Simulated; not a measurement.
Reactions of Cl3HSSn, SMILES `[SH][Sn]([Cl])([Cl])[Cl]`.

Program: an electronic-structure code. Geometries: PBE0-D4/def2-TZVP. ΔE: electronic, gas phase. CBS: MP2 limit from def2 TZ/QZ plus the TZ coupled-cluster correction, frozen cores. This one scheme is used for every species, atoms too. No spin–orbit coupling; open shells (•) take unrestricted orbitals. Spin–orbit coupling would lower the free atoms: a little for Cl, S; strongly for Sn. Elements past krypton have def2 core potentials. For Br, I, Sn outer-core shells are correlated without core-valence functions, so the limit isn't a true one: a few kJ/mol of doubt a bond, and 10 to 20 or more in all where bonds break to atoms. Scalar relativity is left out up to krypton. Each species was taken in one conformer, which may not be the lowest.

```json
{"reaction": "`[SH][Sn]([Cl])([Cl])[Cl]` + H₂S → `[SH][Sn]([SH])([Cl])[Cl]` + HCl", "HF/CBS(def2) (eV)": "0.35"}
{"reaction": "`[SH][Sn]([Cl])([Cl])[Cl]` → Cl₂ + `[SH][Sn][Cl]`", "HF/CBS(def2) (eV)": "3.34"}
{"reaction": "`[SH][Sn]([Cl])([Cl])[Cl]` + HI → `[Cl][Sn]([Cl])([Cl])[I]` + H₂S", "HF/CBS(def2) (eV)": "-0.51"}
{"reaction": "`[SH][Sn]([Cl])([Cl])[Cl]` + NH₃ → `[NH2][Sn]([Cl])([Cl])[Cl]` + H₂S", "HF/CBS(def2) (eV)": "0.54"}
{"reaction": "`[SH][Sn]([Cl])([Cl])[Cl]` → 3 Cl• + H• + S• + Sn•", "HF/CBS(def2) (eV)": "11.56"}
{"reaction": "`[SH][Sn]([Cl])([Cl])[Cl]` + orthosilicic acid → `O[Si](O)(O)[O][Sn]([Cl])([Cl])[Cl]` + H₂S", "HF/CBS(def2) (eV)": "0.20"}
{"reaction": "`[SH][Sn]([Cl])([Cl])[Cl]` + CH₃OH → `C[O][Sn]([SH])([Cl])[Cl]` + HCl", "HF/CBS(def2) (eV)": "0.74"}
{"reaction": "`[SH][Sn]([Cl])([Cl])[Cl]` + HBr → `[Cl][Sn]([Cl])([Cl])[Br]` + H₂S", "HF/CBS(def2) (eV)": "-0.45"}
{"reaction": "`[SH][Sn]([Cl])([Cl])[Cl]` → Cl• + `[SH][Sn]([Cl])[Cl]`•", "HF/CBS(def2) (eV)": "2.67"}
{"reaction": "`[SH][Sn]([Cl])([Cl])[Cl]` + tert-butylamine → `CC(C)(C)[NH][Sn]([Cl])([Cl])[Cl]` + H₂S", "HF/CBS(def2) (eV)": "0.68"}
```

**Question.** Give the CCSD(T)/CBS values in the same order. (An estimate is asked.)

**Answer.** Computed: 0.19, 3.23, -0.49, 0.58, 17.04, 0.20, 0.57, -0.35, 3.80, 0.42 eV.

Largest T1 diagnostic: 0.016, for `[SH][Sn]([Cl])[Cl]`•.

Wall times of runs on species here (2 to 19 atoms): PBE0-D4/def2-TZVP relaxation (19 runs), 0.6 s to 1.7 min each on 2 to 6 threads, plus one NVIDIA H100 GPU for 3 of the runs; PBE0-D4/def2-TZVP vibrational analysis (17 runs), 1.5 s to 8.9 min each on 2 to 5 threads, plus one NVIDIA H100 GPU for one of the runs. They ran on various AMD EPYC and Arm Neoverse processors (where recorded). Some hosts and some GPUs were shared, and the program was a development build.
